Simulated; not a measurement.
The numbers below are computed, except where a source is named.
Level of theory: scalar-relativistic Kohn-Sham, LDA (Slater exchange, Perdew-Wang correlation), spin-polarised, spherical densities, finite nucleus; open shells are filled with parallel spins first (spin-orbit coupling, left out, can overturn this in heavy ions); Fermi nuclear charge, rms radius of each element as measured or else 0.836 A^(1/3) + 0.57 fm (a radial shooting solver on a logarithmic mesh with Libxc functionals). Response by self-consistent Sternheimer equations with the Hartree and adiabatic LDA kernel, the relativistic mass of each level held fixed and spin-orbit coupling left out. For heavy and open-shell atoms this level of theory can miss by tens of per cent. Rank U4+, U2+, U, U3+, U6+, U+, U5+ (NIST ground configurations) by static dipole polarisability, largest first.

Answer. U 145.8, U+ 77.63, U2+ 26.58, U3+ 11.41, U4+ 7.781, U5+ 6.044, U6+ 4.970 bohr^3.

Time and hardware: 7 timed runs behind this needed 3 to 7.8 s of wall time each (median 3.3 s), on one thread (processor not recorded).
